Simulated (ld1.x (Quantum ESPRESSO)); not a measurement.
**Pseudopotential generation for Li (Z = 3): PAW, PBE, scalar-relativistic.**

lithium, PAW, made with ld1.x (Quantum ESPRESSO) 7.5 (PBE, scalar-relativistic). Core none, reference 1s2 2s1 2p0. Waves: 1s (bound): rcut 0.90, rcutus 1.20 bohr; 2s (bound): rcut 0.90, rcutus 1.20 bohr; 2p (bound, empty): rcut 3.50, rcutus 4.45 bohr; 2p channel at 1.25 Ry: rcut 3.50, rcutus 4.45 bohr. Local part: all-electron potential smoothed inside 3.95 bohr (lloc = -1). Core correction: none. Augmentation charge: BG, radius 0.95 bohr.

All-electron outer shells of the reference configuration (PBE, scalar-relativistic, ld1.x):

| shell | level (eV) | outermost node (bohr) | outermost maximum (bohr) |
| --- | --- | --- | --- |
| 1s | -51.85 | – | 0.36 |
| 2s | -2.87 | 0.83 | 3.12 |
| 2p | -1.09 | – | 3.81 |

**Question.** Estimate the cutoffs (Ry, on a coarse ladder) from which the occupation-weighted sum of valence levels, in a spherical-Bessel basis at the reference potential, stays within 10 and 1 mRy of its value at 400 Ry.

**Answer.** 50 Ry and 70 Ry.

**Question.** What does a ghost test show?

**Answer.** No extra level below or beside the all-electron valence levels (s, p, d, f tested).

**Question.** Is the overlap operator S = 1 + Σ q|β⟩⟨β| positive definite (Bessel basis up to 400 Ry)?

**Answer.** Yes: its lowest eigenvalue is 0.63 (s channel).

**Question.** Which valence shell sets the plane-wave cutoff?

**Answer.** 2s: its level needs 60 Ry to come within 1 mRy, against 40 Ry for 1s.

Test run stopped at test 2 of 4 (negative rho), 1 before it not solved. Not counted: 1s2 2s0 2p0 (solver errors, printed error -76.7 eV).

Time and hardware: the run behind this took 0.81 s on one thread (processor not recorded).
